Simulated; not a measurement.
The numbers below are computed, except where a source is named.
Species: the fluorine ion F3+. Configuration: [He] 2s2 2p2. Level of theory: non-relativistic Kohn-Sham, AM05, spin-polarised, spherical densities, point nucleus; open shells are filled with parallel spins first (a radial shooting solver on a logarithmic mesh with Libxc functionals).

Unscreened Slater integrals over Kohn-Sham orbitals (eV). They are taken over the spin-up orbitals.

F0(2p,2p): 30.410
F2(2p,2p): 14.198
F0(2p,2s): 29.090
G1(2p,2s): 17.498
F0(2p,1s): 42.316
G1(2p,1s): 5.7121
F0(2s,2s): 28.221
F0(2s,1s): 39.706
G0(2s,1s): 3.3121
F0(1s,1s): 144.70

Derived for the open shells (J is the average intra-shell exchange parameter used in DFT+U). 2p: J = F2/5 = 2.840 eV; in LS coupling 1D lies 6 F2/25 = 3.408 eV above 3P.

Cost: the run behind this took 0.07 s (wall time) on one thread of Arm Neoverse V2. The host was shared with other jobs, which can slow a run.
